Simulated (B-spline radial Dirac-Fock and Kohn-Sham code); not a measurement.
The computed values come from an atomic code on a B-spline grid: Dirac-Fock energy differences between relaxed states, corrected for Breit and QED terms. Free atoms and ions in their tabulated ground configurations, energies from the vacuum level.

Q: Order these levels by binding energy, lowest first.
A. Hs⁺ 6p3/2
B. K³⁺ 3p
C. Sn 4p1/2
D. Fr⁴⁺ 6p
E. I³⁺ 4d5/2
F. Kr⁺ 3d3/2

A: D (52.22 eV), A (58.27 eV), B (61.73 eV), E (90.90 eV), F (106.4 eV), C (110.2 eV).

Q: Order these levels by binding energy, lowest first.
A. Se³⁺ 2p1/2
B. Fm⁶⁺ 4p3/2
C. As⁴⁺ 2p3/2
D. Cf⁺ 4p3/2
E. Os²⁺ 3d3/2
F. Br³⁺ 2s

A: D (1308.2 eV), C (1387.0 eV), B (1485.5 eV), A (1524.2 eV), F (1838.5 eV), E (2061.4 eV).
